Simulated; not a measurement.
Results of a calculation; reference values are marked as such.
Neutral samarium, 62 electrons, occupied as [Xe] 4f6 6s2 (the NIST ground configuration). Code: a radial shooting solver on a logarithmic mesh with Libxc functionals. Model: scalar-relativistic Kohn-Sham, PBE, spin-polarised, spherical densities, finite nucleus; open shells are filled with parallel spins first (spin-orbit coupling, left out, can overturn this in heavy ions); Fermi nuclear charge, rms radius 5.0819 fm.

Local quantities along the radius. ELF = 1/(1 + alpha^2) is the electron localisation function; alpha = (tau - tau_W)/tau_unif compares the Pauli kinetic energy density with that of the uniform gas (summed over spins); -r V(r) is the screened charge that the Kohn-Sham potential of spin up presents (atomic units); 4 pi r^2 rho is in e/bohr; r v_xc is r times the local exchange-correlation potential of spin up (hartree bohr). tau is taken from the large components.

| r (bohr) | ELF | alpha | -r V(r) | 4 pi r^2 rho | r v_xc |
|---|---|---|---|---|---|
| 0.0008086 | 0.999 | 0.02383 | 61.78 | 2.538 | -0.1081 |
| 0.0009413 | 0.999 | 0.02385 | 61.73 | 3.274 | -0.1127 |
| 0.001105 | 0.999 | 0.02403 | 61.67 | 4.269 | -0.1192 |
| 0.001286 | 0.999 | 0.02438 | 61.60 | 5.474 | -0.1269 |
| 0.001509 | 0.999 | 0.02497 | 61.52 | 7.082 | -0.1368 |
| 0.001757 | 0.999 | 0.02578 | 61.43 | 9.006 | -0.1482 |
| 0.002062 | 0.999 | 0.02696 | 61.32 | 11.53 | -0.1621 |
| 0.0024 | 0.999 | 0.02845 | 61.20 | 14.50 | -0.1775 |
| 0.002794 | 0.999 | 0.03040 | 61.06 | 18.10 | -0.1950 |
| 0.003279 | 0.999 | 0.03311 | 60.89 | 22.67 | -0.2157 |
| 0.003817 | 0.999 | 0.03649 | 60.70 | 27.80 | -0.2376 |
| 0.00448 | 0.998 | 0.04123 | 60.47 | 34.05 | -0.2629 |
| 0.005215 | 0.998 | 0.04729 | 60.22 | 40.75 | -0.2890 |
| 0.00612 | 0.997 | 0.05601 | 59.90 | 48.45 | -0.3184 |
| 0.007124 | 0.995 | 0.06759 | 59.56 | 56.11 | -0.3477 |
| 0.008294 | 0.993 | 0.08402 | 59.17 | 63.71 | -0.3777 |
| 0.009733 | 0.988 | 0.1095 | 58.70 | 71.07 | -0.4092 |
| 0.01133 | 0.979 | 0.1461 | 58.18 | 76.81 | -0.4380 |
| 0.0133 | 0.959 | 0.2063 | 57.57 | 80.87 | -0.4658 |
| 0.01548 | 0.919 | 0.2974 | 56.90 | 82.37 | -0.4887 |
| 0.01817 | 0.831 | 0.4509 | 56.11 | 81.40 | -0.5081 |
| 0.02115 | 0.687 | 0.6751 | 55.26 | 78.59 | -0.5222 |
| 0.02462 | 0.511 | 0.9787 | 54.31 | 75.14 | -0.5328 |
| 0.02889 | 0.371 | 1.303 | 53.18 | 72.72 | -0.5430 |
| 0.03363 | 0.325 | 1.441 | 51.99 | 73.50 | -0.5613 |
| 0.03947 | 0.373 | 1.295 | 50.63 | 78.88 | -0.6091 |
| 0.04595 | 0.496 | 1.008 | 49.21 | 87.95 | -0.6834 |
| 0.05392 | 0.642 | 0.7471 | 47.56 | 99.05 | -0.7690 |
| 0.06277 | 0.728 | 0.6111 | 45.85 | 107.0 | -0.8378 |
| 0.07308 | 0.742 | 0.5899 | 43.99 | 108.8 | -0.8840 |
| 0.08576 | 0.666 | 0.7078 | 41.88 | 102.6 | -0.9032 |
| 0.09984 | 0.508 | 0.9840 | 39.73 | 92.02 | -0.8976 |
| 0.1172 | 0.359 | 1.337 | 37.32 | 82.82 | -0.8877 |
| 0.1364 | 0.352 | 1.357 | 34.96 | 81.59 | -0.9257 |
| 0.1601 | 0.497 | 1.006 | 32.42 | 88.22 | -1.045 |
| 0.1863 | 0.666 | 0.7083 | 29.95 | 94.94 | -1.159 |
| 0.2169 | 0.746 | 0.5833 | 27.45 | 92.86 | -1.221 |
| 0.2546 | 0.702 | 0.6522 | 24.80 | 77.50 | -1.203 |
| 0.2963 | 0.480 | 1.042 | 22.30 | 56.89 | -1.117 |
| 0.3478 | 0.235 | 1.802 | 19.68 | 41.21 | -1.010 |
| 0.4049 | 0.273 | 1.632 | 17.34 | 38.23 | -1.081 |
| 0.4751 | 0.555 | 0.8949 | 14.98 | 42.96 | -1.263 |
| 0.5531 | 0.720 | 0.6231 | 12.79 | 45.34 | -1.381 |
| 0.6439 | 0.720 | 0.6234 | 10.75 | 40.49 | -1.404 |
| 0.7556 | 0.593 | 0.8279 | 8.837 | 30.07 | -1.337 |
| 0.8797 | 0.409 | 1.202 | 7.268 | 20.62 | -1.236 |
| 1.032 | 0.318 | 1.466 | 5.880 | 14.41 | -1.161 |
| 1.202 | 0.398 | 1.230 | 4.808 | 11.47 | -1.158 |
| 1.41 | 0.563 | 0.8818 | 3.870 | 9.390 | -1.162 |
| 1.642 | 0.633 | 0.7614 | 3.123 | 7.188 | -1.123 |
| 1.911 | 0.567 | 0.8747 | 2.497 | 4.842 | -1.028 |
| 2.243 | 0.355 | 1.349 | 1.955 | 2.810 | -0.8908 |
| 2.611 | 0.164 | 2.258 | 1.554 | 1.606 | -0.7732 |
| 3.064 | 0.114 | 2.791 | 1.238 | 0.9942 | -0.6911 |
| 3.567 | 0.225 | 1.855 | 1.070 | 0.7526 | -0.7029 |
| 4.186 | 0.614 | 0.7936 | 0.9496 | 0.5991 | -0.7298 |
| 4.873 | 0.897 | 0.3397 | 0.8250 | 0.4418 | -0.7050 |
| 5.673 | 0.971 | 0.1731 | 0.6714 | 0.2764 | -0.6142 |
| 6.658 | 0.987 | 0.1143 | 0.5361 | 0.1375 | -0.5140 |
| 7.751 | 0.989 | 0.1041 | 0.4537 | 0.05766 | -0.4463 |
| 9.096 | 0.984 | 0.1265 | 0.3621 | 0.01808 | -0.3603 |
| 10.59 | 0.963 | 0.1970 | 0.2543 | 0.004571 | -0.2539 |
| 12.43 | 0.856 | 0.4098 | 0.1502 | 0.0007769 | -0.1502 |
| 14.47 | 0.469 | 1.065 | 0.07977 | 0.0001027 | -0.07976 |

On this mesh the ELF has minima near r = 0.034, 0.14, 0.35, 1.0, 3.1 bohr, which separate the shells, and maxima near 0.073 (0.74), 0.22 (0.75), 0.55 (0.72), 1.6 (0.63), 7.8 (0.99).

Run time: the calculation behind this took 0.35 s on one thread of Arm Neoverse N1. The host was shared, so the time is rough.
